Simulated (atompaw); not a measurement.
Which change was made? (Pu, PAW (atompaw))

atompaw 4.2.0.5 input, output lines left out:

```
Pu 94
GGA-PBESOL scalarrelativistic loggrid 2001 logderivrange -6 5 276
7 7 6 5 0 0
7 1 0
6 2 0
5 3 6
0 0 0
c
c
c
c
c
v
v
c
c
c
c
v
v
c
c
c
v
c
v
3
3.00 2.70 2.20 1.80
n
n
y
1.3
n
y
0.55
n
bloechl besselshape
bessel
```

Cutoffs, loose and tight: the cutoffs (Ry, on a coarse ladder) from which the occupation-weighted sum of valence levels, in a spherical-Bessel basis at the reference potential, stays within 10 and 1 mRy of its value at 400 Ry. They see the waves, projectors and local potential, not the compensation charge or the core.

The base gives: outcome: generated; cutoff, loose: 25 Ry; cutoff, tight: 35 Ry; bound ghosts: none.

(1) After one change the result is: outcome: generated; cutoff, loose: 18 Ry; cutoff, tight: 25 Ry; bound ghosts: none. Which change was it?
A. wave 6d channel at 1.3 Ry becomes 6d channel at 0.04 Ry
B. core [Xe] 4f14, valence charge 26; reference 5d10 5f6 6s2 6p6 6d0 7s2 7p0; waves now 6s (bound); 7s (bound); 6p (bound); 7p (bound); 5d (bound); 6d (bound); 5f (bound); 5f channel at 4.95 Ry; local potential bessel scheme, radius 2.30 bohr; core correction smooth core density matched at 2.00 bohr; augmentation besselshape compensation charge, radius 2.25 bohr; PAW radius 3.00 bohr; waves and projectors: bloechl
C. all radii scaled by about 1.19 (s 1.84, p 3.26, d 3.56, f 1.42 bohr); local potential bessel scheme, radius 2.62 bohr; augmentation besselshape compensation charge, radius 3.20 bohr; PAW radius 3.56 bohr; waves and projectors: bloechl; core correction smooth core density matched at 2.14 bohr

## Answers

(1) C. The others give: wave 6d channel at 1.3 Ry becomes 6d channel at 0.04 Ry → outcome: failed: atompaw: The overlap operator has at least one negative eigenvalue! | core [Xe] 4f14, valence charge 26; reference 5d10 5f6 6s2 6p6 6d0 7s2 7p0; waves now 6s (bound); 7s (bound); 6p (bound); 7p (bound); 5d (bound); 6d (bound); 5f (bound); 5f channel at 4.95 Ry; local potential bessel scheme, radius 2.30 bohr; core correction smooth core density matched at 2.00 bohr; augmentation besselshape compensation charge, radius 2.25 bohr; PAW radius 3.00 bohr; waves and projectors: bloechl → outcome: generated; cutoff, loose: 35 Ry; cutoff, tight: 45 Ry; bound ghosts: none.

Time and hardware: 4 timed runs behind this (1 unconverged or failed) lasted 16 to 22 s of wall time each, on one thread (processor not recorded).
